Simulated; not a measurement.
C$_{2}$H$_{5}$NO$_{2}$Si. The species carries charge 0 and has multiplicity 1.

```xyz
11

C    -1.390   -0.647   -0.186
Si    0.118    0.400   -0.007
O    -0.096    1.907   -0.573
N     1.059    0.273    1.474
C     1.900   -0.304    0.703
O     1.539   -0.359   -0.620
H    -2.220   -0.235    0.394
H    -1.189   -1.657    0.177
H    -1.701   -0.716   -1.231
H    -0.874    2.104   -1.095
H     2.853   -0.766    0.964
```

(1) List the harmonic frequencies (cm⁻¹, unscaled) at PBE0-D4/def2-TZVP. (Estimate.)

(2) Is this a minimum?

(3) Give the ideal-gas thermochemistry at 298.15 K and 1 bar (rigid rotor, harmonic oscillator; point group C1, symmetry number 1).

## Answers

(1) The calculation gave: 130, 145, 184, 226, 249, 296, 470, 564, 629, 738, 763, 774, 853, 944, 1005, 1009, 1126, 1284, 1301, 1443, 1446, 1605, 3054, 3137, 3143, 3150, 3938.

(2) Yes, all 27 modes are real.

(3) Zero-point energy 201.0 kJ/mol; H(298) − E = 222.6 kJ/mol; entropy 345.6 J/(mol·K), of which translation 166.7, rotation 111.6, vibration 67.2; G(298) − E = 119.6 kJ/mol.

Wall times of runs on this molecule (11 atoms): PBE0-D4/def2-TZVP relaxation, 60 s; PBE0-D4/def2-TZVP vibrational analysis, 2.9 min. They ran on 4 threads of Arm Neoverse V2. The hosts were shared, so the times are rough. The program was a development build.
